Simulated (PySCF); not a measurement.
These compounds are isomers of formula C$_{7}$H$_{9}$NOSi.

A. `C#C[SiH2]CC1=C(C)OC=N1`
B. SMILES C/C(C=O)=C/C=C\[SiH2]C#N
C. SMILES N#CCCOC1=C[SiH2]C=C1
D. `InChI=1S/C7H9NOSi/c8-4-1-2-7-3-5-10-6-9-7/h1-3H,5-6,10H2/b2-1-`
E. SMILES CCC1=C[SiH2]C(C#N)=CO1

Spectrum 1. 13C{1H} NMR (computed): δ 176.7 (C), 171.2 (CH), 122.5 (C), 95.2 (CH), 85.4 (C), 37.9 (CH2), 17.7 (CH3).

Spectrum 2. 13C{1H} NMR (computed): δ 177.8 (C), 154.9 (CH), 138.4 (CH), 120.6 (C), 86.3 (CH), 67.4 (CH2), 18.7 (CH2).

Spectrum 3. 13C{1H} NMR (computed): δ 153.5 (CH), 150.4 (C), 139.5 (C), 104.5 (CH), 88.8 (C), 14.8 (CH2), 14.4 (CH3).

Spectrum 4. 13C{1H} NMR (computed): δ 160.7 (C), 153.3 (CH), 122.2 (C), 115.9 (CH), 101.3 (CH), 54.9 (CH2), 7.1 (CH2).

Spectrum 5. 13C{1H} NMR (computed): δ 192.8 (CH), 152.4 (CH), 148.8 (CH), 147.4 (C), 126.9 (CH), 124.2 (C), 21.6 (CH3).

PySCF 2.14 calculation with geometry: GFN2-xTB and σ from GIAO-PBE0/pcSseg-1; non-relativistic Hamiltonian, a single conformation, fast rotation and ring inversion assumed for equivalent nuclei, no solvent model.

References, each an isolated molecule treated in the same way: TMS for 13C. Shifts are as computed. Against solution values, carbons near 30 ppm lie about +3 ppm off and those near 130 ppm about +5 ppm. Of 1211 compounds with measured shifts, 218 miss one by over three times the rms of a fit or turn the order of signals round; such compounds aren't used in these exercises.

Which spectrum belongs to which compound?

Answers

1–E, 2–C, 3–A, 4–D, 5–B.

- Spectrum 1 (E): 7 13C signals; δC 176.7 is an alkene carbon bearing oxygen; δC 171.2 is an alkene carbon bearing oxygen.
- Spectrum 2 (C): 7 13C signals; δC 177.8 is an alkene carbon bearing oxygen; δC 154.9 is an alkene CH.
- Spectrum 3 (A): 7 13C signals; δC 104.5 is a terminal alkyne carbon; δC 88.8 is an alkyne carbon.
- Spectrum 4 (D): 7 13C signals; δC 160.7 is an alkene carbon bearing oxygen; δC 153.3 is an alkene CH.
- Spectrum 5 (B): 7 13C signals; δC 192.8 is an aldehyde carbonyl carbon; δC 152.4 is an alkene CH.

Run times: 5 timed runs behind this (PBE0/pcSseg-1 NMR shielding; inputs of 19 atoms) needed 53 to 69 s of wall time each (median 58 s), on one thread of Arm Neoverse V1. The hosts were shared with other jobs.
